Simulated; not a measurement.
Po23+, 61 electrons, occupied as [Kr] 4d10 4f14 5s1. Method: non-relativistic Kohn-Sham, LDA (Slater exchange, Perdew-Wang correlation), spin-unpolarised, spherical densities, point nucleus; relativity is left out, which matters for an element this heavy; computed with a radial shooting solver on a logarithmic mesh with Libxc functionals.

Normalised radial functions P(r) = r R(r), r in bohr:

r             4f       5s
0.001717  0.0000   0.1013
0.002236  0.0000   0.1260
0.002911  0.0000   0.1544
0.003791  0.0000   0.1854
0.004936  0.0000   0.2166
0.006428  0.0000   0.2433
0.00837   0.0001   0.2580
0.0109    0.0003   0.2499
0.01419   0.0007   0.2057
0.01848   0.0018   0.1132
0.02406   0.0046  -0.0309
0.03133   0.0116  -0.2083
0.0408    0.0279  -0.3659
0.05312   0.0638  -0.4152
0.06917   0.1377  -0.2669
0.09007   0.2761   0.0857
0.1173    0.5070   0.4744
0.1527    0.8376   0.5762
0.1989    1.2212   0.1653
0.259     1.5386  -0.5327
0.3372    1.6401  -0.8468
0.4391    1.4498  -0.2992
0.5717    1.0353   0.7528
0.7444    0.5675   1.3843
0.9694    0.2190   1.1331
1.262     0.0527   0.4965
1.644     0.0067   0.1097
2.14      0.0004   0.0106

4f: eigenvalue -738.45 eV, 0 radial nodes, <r> = 0.403 bohr, 90 % of the charge inside 0.625 bohr. 5s: eigenvalue -619.57 eV, 4 radial nodes at r = 0.0229, 0.0852, 0.212, 0.475 bohr, <r> = 0.795 bohr, 90 % of the charge inside 1.10 bohr.

Run time: the run behind this needed 0.09 s of wall time on one thread (processor not recorded).
